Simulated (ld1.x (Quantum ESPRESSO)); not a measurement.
## Building the RRKJ potential for chromium (Cr) (LDA (PZ), scalar-relativistic).

Input for ld1.x (Quantum ESPRESSO) 7.5:

```
&input
   title='Cr', zed=24., rel=1, dft='PZ', iswitch=3,
   config='[Ar] 3d5 4s0.75 4p0.25',
   nld=3, rlderiv=1.65, eminld=-7.0, emaxld=5.0, deld=0.02
 /
 &inputp
   pseudotype=2, tm=.false., rho0=0.01, lloc=-1, rcloc=0.90,
   nlcc=.true.,
   file_pseudopw='Cr.UPF', file_wfcaegen='ae.wfc', file_wfcncgen='nc.wfc', file_beta='beta', file_chi='chi'
 /
3
3S  1  0   2.00   0.00  1.50  1.50  0.0
3P  2  1   6.00   0.00  1.30  1.30  0.0
3D  3  2   5.00   0.00  1.05  1.05  0.0
 &test
   configts(1)='3s2 3p6 3d5 4s0.75 4p0.25'
 /
```

Command:

```bash
ld1.x < Cr.in > Cr.out
```

The program printed (shortened: banner, matrices, multipoles, cross overlaps and the repeated all-electron block are left out):

```
Program LD1 v.7.5
     --------------------------- All-electron run ----------------------------

     Cr
     scalar relativistic calculation

     atomic number is 24.00
     dft =PZ   lsd =0 sic =0 latt =0  beta=0.20 tr2=1.0E-14
     Exchange-correlation= PZ
                           (   1   1   0   0   0   0   0)
     mesh =1183 r(mesh) =  99.18097 a.u. xmin = -7.00 dx = 0.01250
     1 Ry =  13.60569312 eV, c = 137.03599908

     n l     nl                  e(Ry)          e(Ha)          e(eV)
     1 0     1S 1( 2.00)      -431.2243      -215.6122     -5867.1055
     2 0     2S 1( 2.00)       -48.9370       -24.4685      -665.8224
     2 1     2P 1( 6.00)       -41.2075       -20.6037      -560.6563
     3 0     3S 1( 2.00)        -5.4338        -2.7169       -73.9312
     3 1     3P 1( 6.00)        -3.3606        -1.6803       -45.7234
     3 2     3D 1( 5.00)        -0.2567        -0.1284        -3.4930
     4 0     4S 1( 0.75)        -0.3280        -0.1640        -4.4629
     4 1     4P 1( 0.25)        -0.0965        -0.0482        -1.3124

     final scf error:  7.8E-15 reached in  26 iterations

     Etot =   -2096.897502 Ry,   -1048.448751 Ha,  -28529.743922 eV

     Ekin =    2117.048820 Ry,    1058.524410 Ha,   28803.916570 eV
     Encl =   -5007.767144 Ry,   -2503.883572 Ha,  -68134.142990 eV
     Eh   =     886.831819 Ry,     443.415909 Ha,   12065.961576 eV
     Exc  =     -93.010997 Ry,     -46.505498 Ha,   -1265.479078 eV

     normalization and overlap integrals

     s(1S/1S) =  1.000000  <r> =   0.0637  <r2> =    0.0055  r(max) =   0.0417
     s(2S/2S) =  1.000000  <r> =   0.2939  <r2> =    0.1021  r(max) =   0.2428
     s(2P/2P) =  1.000000  <r> =   0.2602  <r2> =    0.0834  r(max) =   0.1988
     s(3S/3S) =  1.000000  <r> =   0.9038  <r2> =    0.9449  r(max) =   0.7764
     s(3P/3P) =  1.000000  <r> =   0.9673  <r2> =    1.1081  r(max) =   0.7961
     s(3D/3D) =  1.000000  <r> =   1.5000  <r2> =    3.2230  r(max) =   0.8369
     s(4S/4S) =  1.000000  <r> =   3.3742  <r2> =   13.2766  r(max) =   2.7100
     s(4P/4P) =  1.000000  <r> =   5.0312  <r2> =   30.3569  r(max) =   3.8457

     ------------------------ End of All-electron run ------------------------

     --------------------- Generating NC pseudopotential ---------------------

      Generating local potential from pseudized AE potential:
      Matching radius rcloc =   0.9000

      Local pseudo, rcloc= 0.902 Estimated cut-off energy=    30.23 Ry

      Computing core charge for nlcc:

       r > 0.45 : true rho core
       r < 0.45 : rho core = a sin(br)/r    a=  33.86  b=   5.91

      Integrated core pseudo-charge :   4.42

      Wfc   3S  rcut= 1.487  Estimated cut-off energy=       24.38 Ry
      Using 4 Bessel functions for this wfc, rho(0) = 0.010
      This function has    0 nodes for 0 < r <    1.487

      Wfc   3P  rcut= 1.313  Estimated cut-off energy=      104.68 Ry
      This function has    0 nodes for 0 < r <    1.313

      Wfc   3D  rcut= 1.048  Estimated cut-off energy=      210.19 Ry
      This function has    0 nodes for 0 < r <    1.048

     ------------------- End of pseudopotential generation -------------------

     Computing logarithmic derivative in   1.65403
     Computing logarithmic derivative in   1.65403
     Computing the partial wave expansion
     R is outside the sphere for l=    0 j= 0.00
     R is outside the sphere for l=    1 j= 0.00
     R is outside the sphere for l=    2 j= 0.00

     ---------------------- Testing the pseudopotential ----------------------

     Cr
     scalar relativistic calculation

     atomic number is 24.00   valence charge is 14.00
     dft =PZ   lsd =0 sic =0 latt =0  beta=0.20 tr2=1.0E-14
     mesh =1183 r(mesh) =  99.18097 xmin = -7.00 dx = 0.01250

     n l     nl             e AE (Ry)        e PS (Ry)    De AE-PS (Ry)
     1 0     3S   1( 2.00)       -5.43384       -5.43384       -0.00000
     2 1     3P   1( 6.00)       -3.36061       -3.36061        0.00000
     3 2     3D   1( 5.00)       -0.25673       -0.25673       -0.00001
     2 0     4S   1( 0.75)       -0.32802       -0.32453       -0.00349
     3 1     4P   1( 0.25)       -0.09646       -0.09689        0.00042

     eps = 6.5E-15  iter = 19

     Etot =   -2096.897502 Ry,   -1048.448751 Ha,  -28529.743922 eV
     Etotps =  -182.916782 Ry,     -91.458391 Ha,   -2488.709598 eV

     Ekin =      86.958475 Ry,      43.479238 Ha,    1183.130329 eV
     Encl =    -395.824864 Ry,    -197.912432 Ha,   -5385.471632 eV
     Ehrt =     145.676438 Ry,      72.838219 Ha,    1982.028909 eV
     Ecxc =     -31.440649 Ry,     -15.720325 Ha,    -427.771824 eV
     (Ecc =      -9.957884 Ry,      -4.978942 Ha,    -135.483916 eV)
     Epseu=      11.713819 Ry,       5.856909 Ha,     159.374620 eV

     ---------------------- End of pseudopotential test ----------------------
```

ld1.x takes every shell without a wave as core, so the model core holds the 4p, 4s electrons as well and exchange and correlation see them twice. This cancels in the reference configuration, but the file is broken for other ones, and its errors say nothing about a proper core correction.

Generation and configuration tests took about 3.4 s on one core of a shared server CPU.
